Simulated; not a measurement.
A barrier at the coupled-cluster level

Start structure (GeH$_{2}$O, singlet), relaxed at PBE0-D4/def2-TZVP:

```xyz
4
angstrom
H -1.3082 -0.1058 -0.5657
O 1.0508 -0.2365 0.2358
Ge 2.2787 0.3662 1.1091
H -2.0212 -0.0239 -0.7791
```

The step: GeO + H₂ → GeH₂O ([OH][GeH]); bonds formed: H1–O2, Ge3–H4; bonds broken: H1–H4. Program: an electronic-structure code. Basis: def2-TZVPP and def2-QZVPP. Cores are frozen in the correlated methods. Filled d shells of the heavier atoms are correlated. The def2 sets are not built for correlating such inner shells, so the correlated values are less sure here. Extrapolation: Hartree–Fock as exp(−7.88 √X), correlation as X^−2.97. Energies below are by CCSD(T) at an estimated basis limit (MP2 extrapolated from triple and quadruple zeta, plus CCSD(T) − MP2 in triple zeta).

(1) What are the electronic barrier and the energy of the step, from the start structure to the end structure? (Judge from chemistry; the value comes from the calculation.)

T1 diagnostic: at most 0.027. The T1 diagnostic is large here, which may signal multireference character or strong orbital relaxation, so CCSD(T) is less sure.

## Answers

(1) The calculation gives: Barrier 1.632 eV; step energy -0.429 eV (downhill); reverse barrier, their difference, 2.061 eV. Barrier and step energy count from the start structure, the reverse barrier from the end structure.

The saddle point: One imaginary mode of 1791i cm⁻¹.
```
  pair  start (Å)  saddle (Å)  end (Å)
 H1–O2       2.49        1.37     0.96
Ge3–H4       4.71        1.95     1.62
 H1–H4       0.75        0.99     2.47
```

Zero-point energy (harmonic, PBE0-D4): ZPE is 0.390 eV at the start and 0.406 eV at the saddle, so the barrier goes from 1.632 to 1.647 eV.

Labels in which every atom is bracketed show which atoms are joined, not bond orders.

For scale, one of the runs: CCSD(T)/def2-TZVPP, 107 basis functions, launched by `dft run in.yaml --threads 2 --pin off --events-out ev --progress --plain --max-ram 4352MiB`. The run took about 4.8 s on 2 CPU threads of an Arm Neoverse V1 (shared host).
